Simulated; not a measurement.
Species: Si10Ge4H20 nanodot, form with Ge on one chosen set of sites (charge 0, multiplicity 1).

Level of theory: PBE-D3(BJ)/def2-SVP run with an electronic-structure code. No frequencies were computed at this level.

Input:
```yaml
crystal:
  periodic: [false, false, false]
  atoms:
    - { symbol: Ge, position_ang: [-1.975738, 0.623274, 0.580767] }
    - { symbol: Si, position_ang: [-0.661183, -0.661213, 2.100717] }
    - { symbol: Si, position_ang: [-0.608477, 2.12402, -0.703279] }
    - { symbol: Ge, position_ang: [0.623255, -1.975749, 0.580762] }
    - { symbol: Si, position_ang: [0.714117, 0.714106, -2.061832] }
    - { symbol: Si, position_ang: [2.124002, -0.608532, -0.703283] }
    - { symbol: Si, position_ang: [-3.46894, -0.712084, -0.704737] }
    - { symbol: Si, position_ang: [-2.148256, -2.148245, -1.997695] }
    - { symbol: Si, position_ang: [-0.712092, -3.468929, -0.704727] }
    - { symbol: Ge, position_ang: [-0.729606, -0.729602, -3.27614] }
    - { symbol: Si, position_ang: [0.669918, 0.669918, 3.472926] }
    - { symbol: Si, position_ang: [0.696537, 3.462141, 0.691497] }
    - { symbol: Ge, position_ang: [1.991398, 1.991379, 2.019332] }
    - { symbol: Si, position_ang: [3.462154, 0.696498, 0.691479] }
    - { symbol: H, position_ang: [-2.855318, 1.525512, 1.464559] }
    - { symbol: H, position_ang: [-1.560106, -1.560064, 2.846808] }
    - { symbol: H, position_ang: [-1.521004, 2.928203, -1.539412] }
    - { symbol: H, position_ang: [1.525476, -2.855327, 1.464574] }
    - { symbol: H, position_ang: [1.522314, 1.522326, -2.992626] }
    - { symbol: H, position_ang: [2.928203, -1.521016, -1.539434] }
    - { symbol: H, position_ang: [-4.349535, 0.14208, -1.515253] }
    - { symbol: H, position_ang: [-4.374118, -1.469352, 0.172598] }
    - { symbol: H, position_ang: [-2.960639, -2.960582, -2.92099] }
    - { symbol: H, position_ang: [0.142019, -4.349545, -1.515273] }
    - { symbol: H, position_ang: [-1.469403, -4.374096, 0.172574] }
    - { symbol: H, position_ang: [0.084218, -1.540995, -4.274901] }
    - { symbol: H, position_ang: [-1.540997, 0.084239, -4.274886] }
    - { symbol: H, position_ang: [-0.140655, 1.513914, 4.361198] }
    - { symbol: H, position_ang: [1.5139, -0.140688, 4.361178] }
    - { symbol: H, position_ang: [-0.079051, 4.387817, 1.526091] }
    - { symbol: H, position_ang: [1.580098, 4.317991, -0.112694] }
    - { symbol: H, position_ang: [2.87167, 2.871627, 2.916709] }
    - { symbol: H, position_ang: [4.387817, -0.079097, 1.526081] }
    - { symbol: H, position_ang: [4.31802, 1.58007, -0.112685] }
basis:
  gaussian: { orbitals: def2-svp }
hamiltonian:
  xc: pbe
  dispersion: d3bj
relax:
  max_steps: 150
  f_tol: 0.02
scf:
  lower_state_search: "off"
```

Output:

```
Functional definition: PBE
these checks for a lower state are left out or cut short: stability, starts, cluster_reference, orbital_swaps, neighbouring_geometries, increment
4524 factors; their error is unknown
mean field evaluation 1: about -305046.6120 eV, gradient 4.6e1 eV
mean field evaluation 2: about -305047.0376 eV, gradient 5.2e1 eV
mean field evaluation 4: about -305051.1797 eV, gradient 5.4e0 eV
mean field evaluation 8: about -305051.2485 eV, gradient 3.5e-1 eV
mean field evaluation 16: about -305050.8300 eV, gradient 3.4e-4 eV
mean field -305050.83001759 eV, -11210.4112322672 hartree, gradient 3.1e-6 eV, S^2 0.000000; 0 other end points of the search recorded, 0 dependent functions left out
reference -305050.83009017 eV, -11210.4112349348 hartree; 144, 144 occupied and 264, 264 virtual orbitals, 4524 factors
relax step   1: F+E_penalty+E_count = -305052.85197413 eV  Δ(F+E_penalty+E_count) = +0.000e0 eV  max|allowed force component| = 6.195e-1 eV/Å  Δτ_max = 0.0000 Å  (21 SCF iters, accepted)
these checks for a lower state are left out or cut short: stability, starts, cluster_reference, orbital_swaps, neighbouring_geometries, increment
4524 factors; their error is unknown
mean field evaluation 32: about -305051.2821 eV, gradient 1.7e-6 eV
mean field -305051.28213045 eV, -11210.4278471084 hartree, gradient 1.7e-6 eV, S^2 0.000000; 0 other end points of the search recorded, 0 dependent functions left out
reference -305051.28220262 eV, -11210.4278497607 hartree; 144, 144 occupied and 264, 264 virtual orbitals, 4524 factors
relax step   2: F+E_penalty+E_count = -305053.28631165 eV  Δ(F+E_penalty+E_count) = -4.343e-1 eV  max|allowed force component| = 3.091e-1 eV/Å  Δτ_max = 0.1930 Å  (19 SCF iters, accepted)
these checks for a lower state are left out or cut short: stability, starts, cluster_reference, orbital_swaps, neighbouring_geometries, increment
4524 factors; their error is unknown
mean field -305051.36497754 eV, -11210.4308916831 hartree, gradient 2.0e-6 eV, S^2 0.000000; 0 other end points of the search recorded, 0 dependent functions left out
reference -305051.36505013 eV, -11210.4308943507 hartree; 144, 144 occupied and 264, 264 virtual orbitals, 4524 factors
relax step   3: F+E_penalty+E_count = -305053.36485378 eV  Δ(F+E_penalty+E_count) = -7.854e-2 eV  max|allowed force component| = 7.763e-2 eV/Å  Δτ_max = 0.0592 Å  (20 SCF iters, accepted)
these checks for a lower state are left out or cut short: stability, starts, cluster_reference, orbital_swaps, neighbouring_geometries, increment
4524 factors; their error is unknown
mean field -305051.36975069 eV, -11210.4310670931 hartree, gradient 1.8e-6 eV, S^2 0.000000; 0 other end points of the search recorded, 0 dependent functions left out
reference -305051.36982324 eV, -11210.4310697590 hartree; 144, 144 occupied and 264, 264 virtual orbitals, 4524 factors
relax step   4: F+E_penalty+E_count = -305053.37251237 eV  Δ(F+E_penalty+E_count) = -7.659e-3 eV  max|allowed force component| = 3.979e-2 eV/Å  Δτ_max = 0.0545 Å  (19 SCF iters, accepted)
these checks for a lower state are left out or cut short: stability, starts, cluster_reference, orbital_swaps, neighbouring_geometries, increment
4524 factors; their error is unknown
mean field -305051.37065332 eV, -11210.4311002641 hartree, gradient 1.8e-6 eV, S^2 0.000000; 0 other end points of the search recorded, 0 dependent functions left out
reference -305051.37072584 eV, -11210.4311029290 hartree; 144, 144 occupied and 264, 264 virtual orbitals, 4524 factors
relax step   5: F+E_penalty+E_count = -305053.37388738 eV  Δ(F+E_penalty+E_count) = -1.375e-3 eV  max|allowed force component| = 5.639e-3 eV/Å  Δτ_max = 0.0229 Å  (20 SCF iters, accepted)
Total energy: -305053.37395990 eV, -11210.5047204229 hartree
Atom 0 at    -2.057367     0.694810     0.685820 Å, force    -0.003879    -0.005639    -0.001239 eV/Å
Atom 1 at    -0.680476    -0.680472     2.091784 Å, force     0.002259     0.002257     0.000353 eV/Å
Atom 2 at    -0.657259     2.072161    -0.698028 Å, force     0.001213     0.001156    -0.000160 eV/Å
Atom 3 at     0.694790    -2.057375     0.685816 Å, force    -0.005639    -0.003879    -0.001238 eV/Å
Atom 4 at     0.698018     0.698014    -2.046229 Å, force     0.000278     0.000278    -0.000447 eV/Å
Atom 5 at     2.072153    -0.657280    -0.698032 Å, force     0.001155     0.001213    -0.000159 eV/Å
Atom 6 at    -3.442006    -0.708034    -0.686007 Å, force     0.001328    -0.000365    -0.000854 eV/Å
Atom 7 at    -2.081690    -2.081666    -2.030606 Å, force     0.003571     0.003571     0.000741 eV/Å
Atom 8 at    -0.708071    -3.441998    -0.686010 Å, force    -0.000364     0.001328    -0.000854 eV/Å
Atom 9 at    -0.695354    -0.695340    -3.420317 Å, force    -0.001719    -0.001718     0.001089 eV/Å
Atom 10 at     0.672406     0.672393     3.458516 Å, force    -0.000292    -0.000292     0.001343 eV/Å
Atom 11 at     0.685992     3.444384     0.662557 Å, force     0.002317    -0.001087     0.000086 eV/Å
Atom 12 at     2.054467     2.054443     2.063295 Å, force     0.000706     0.000706    -0.002625 eV/Å
Atom 13 at     3.444392     0.685955     0.662553 Å, force    -0.001088     0.002316     0.000086 eV/Å
Atom 14 at    -2.945869     1.615783     1.577252 Å, force    -0.002124     0.002548     0.003094 eV/Å
Atom 15 at    -1.570077    -1.570065     2.928969 Å, force    -0.000380    -0.000379     0.003504 eV/Å
Atom 16 at    -1.538381     2.914588    -1.591814 Å, force    -0.000722    -0.000876    -0.000299 eV/Å
Atom 17 at     1.615755    -2.945887     1.577245 Å, force     0.002547    -0.002124     0.003094 eV/Å
Atom 18 at     1.569689     1.569677    -2.921342 Å, force     0.000766     0.000767     0.002181 eV/Å
Atom 19 at     2.914569    -1.538409    -1.591821 Å, force    -0.000875    -0.000722    -0.000299 eV/Å
Atom 20 at    -4.320064     0.149590    -1.563453 Å, force     0.000038    -0.000566     0.000374 eV/Å
Atom 21 at    -4.331798    -1.552579     0.192296 Å, force     0.001979    -0.001796    -0.000613 eV/Å
Atom 22 at    -2.952537    -2.952503    -2.907318 Å, force     0.001015     0.001016     0.001069 eV/Å
Atom 23 at     0.149543    -4.320065    -1.563458 Å, force    -0.000566     0.000039     0.000373 eV/Å
Atom 24 at    -1.552624    -4.331781     0.192293 Å, force    -0.001796     0.001979    -0.000614 eV/Å
Atom 25 at     0.188935    -1.591940    -4.335254 Å, force     0.001173     0.002531    -0.000691 eV/Å
Atom 26 at    -1.591948     0.188961    -4.335248 Å, force     0.002532     0.001172    -0.000691 eV/Å
Atom 27 at    -0.184243     1.544926     4.342671 Å, force     0.000894     0.000753    -0.002174 eV/Å
Atom 28 at     1.544932    -0.184268     4.342666 Å, force     0.000753     0.000895    -0.002174 eV/Å
Atom 29 at    -0.179471     4.338489     1.515581 Å, force    -0.002174    -0.001035     0.000071 eV/Å
Atom 30 at     1.572599     4.317203    -0.191327 Å, force    -0.003294     0.000790    -0.000473 eV/Å
Atom 31 at     2.955284     2.955249     2.962710 Å, force     0.000631     0.000631    -0.001450 eV/Å
Atom 32 at     4.338488    -0.179518     1.515574 Å, force    -0.001034    -0.002174     0.000071 eV/Å
Atom 33 at     4.317219     1.572554    -0.191331 Å, force     0.000790    -0.003294    -0.000473 eV/Å
Dipole moment:    -0.009089    -0.009089     0.001339 e Å
Checks for a lower state left out: stability, starts, cluster_reference, orbital_swaps, neighbouring_geometries, increment
```

Cost: roughly 5 core-minutes.
